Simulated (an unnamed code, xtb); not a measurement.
## Ligand exchange: HCN + Si(CH3)(NH2)3 → CH2N2 + SiH(CH3)(NH2)2

Gas-phase species: HCN `C#N`, singlet; Si(CH3)(NH2)3, singlet; CH2N2 (cyanamide) `N#CN`, singlet; SiH(CH3)(NH2)2, singlet. The partners trade H for NH2: C–H and Si–NH2 bonds give way to C–NH2 and Si–H.

Shapes, held fixed at every level: PBE0-D4/def2-TZVP. Flexible molecules stand in one conformer, not always the lowest. Programs: unnamed code, xtb 6.7.1. The zero-point and thermal change to 298 K, harmonic and unscaled (PBE0-D4/def2-TZVP), is -3.1 kJ/mol.

(1) Estimate ΔH(298 K) of this reaction.

Answers

(1) The highest level, CCSD(T)/CBS estimate, gives ΔH(298 K) = +116.1 kJ/mol; the levels span -133.9 to +116.1. They disagree on the sign: 8 of 9 are positive. GFN0-xTB strays far from the other rows. The column of differences is taken from that level and isn't an error. No measured value is set beside it here. The CBS estimate extrapolates MP2 from def2-TZVPP and def2-QZVPP and adds CCSD(T) − MP2 in the triple-zeta set, cores frozen. CCSD(T)/CBS estimate lies outside the range of the other correlated levels here, so it shouldn't be taken on trust.

| level | kind | ΔH(298 K) (kJ/mol) | less CCSD(T)/CBS estimate |
| --- | --- | --- | --- |
| GFN0-xTB | semi-empirical | -133.9 | -250.0 |
| SPW92/def2-TZVPP | LDA | +80.3 | -35.8 |
| PBE-D4/def2-TZVPP | GGA | +86.4 | -29.7 |
| B3LYP-D4/def2-TZVPP | global hybrid | +98.7 | -17.4 |
| wB97X-V/def2-TZVPP | range-separated hybrid | +100.1 | -16.0 |
| B2PLYP/def2-TZVPP | double hybrid | +102.3 | -13.8 |
| CCSD/def2-SVP | coupled cluster or CI | +89.3 | -26.8 |
| CCSD(T)/def2-TZVPP | coupled cluster or CI | +112.7 | -3.4 |
| CCSD(T)/CBS estimate | coupled cluster or CI | +116.1 | 0.0 |

Timing: PBE0-D4/def2-TZVP vibrational analysis in the unnamed code (4 runs, 3 to 14 atoms), 3.6 s to 2.9 min each on 2 to 4 threads. The times give a sense of scale. Some hosts were shared, and the unnamed code was a development build.
